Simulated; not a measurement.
Input (r2SCANh/def2-TZVPD):

Input:
```yaml
crystal:
  periodic: [false, false, false]
  atoms:
    - {symbol: Tl, position_ang: [-0.00000000, -0.00000000, -1.24610888]}
    - {symbol: I, position_ang: [0.00000000, 0.00000000, 1.90443055]}
basis:
  gaussian:
    orbitals: def2-TZVPD
hamiltonian:
  xc: {name: r2SCANh}
total_charge: -1
magnetization: {spin_polarized: true, initial_magnetization: 1}
output: {forces: true}
```

Output:

```
WARN dft: RAYON_NUM_THREADS=1 ignored (pool sized by the plan → 1); use --threads N
Functional definition: r2SCANh
integrals: 0.04 GiB planned
855 factors; their error is unknown
mean field: 0.57 GiB planned
mean field evaluation 1: about -12801.5612 eV, gradient 1.5e1 eV
mean field evaluation 2: about -12800.8450 eV, gradient 2.1e1 eV
mean field evaluation 4: about -12802.7304 eV, gradient 6.7e-1 eV
mean field evaluation 8: about -12802.8425 eV, gradient 1.9e-2 eV
mean field evaluation 16: about -12802.8425 eV, gradient 3.2e-5 eV
mean field evaluation 32: about -12802.0083 eV, gradient 3.7e-4 eV
mean field -12802.84246114 eV, -470.4957823686 hartree, gradient 3.1e-5 eV, S^2 0.754636; 6 other end points of the search recorded, 0 dependent functions left out
the calculation of the forces begins
reference -12802.84249554 eV, -470.4957836328 hartree; 24, 23 occupied and 91, 92 virtual orbitals, 855 factors
Total energy: -12802.84249554 eV, -470.4957836328 hartree
Atom 0 at    -0.000000    -0.000000    -1.246109 Å, force    -0.000000     0.000000     0.155008 eV/Å
Atom 1 at     0.000000     0.000000     1.904431 Å, force     0.000000     0.000000    -0.155008 eV/Å
Dipole moment:     0.000000     0.000000    -0.594982 e Å
```
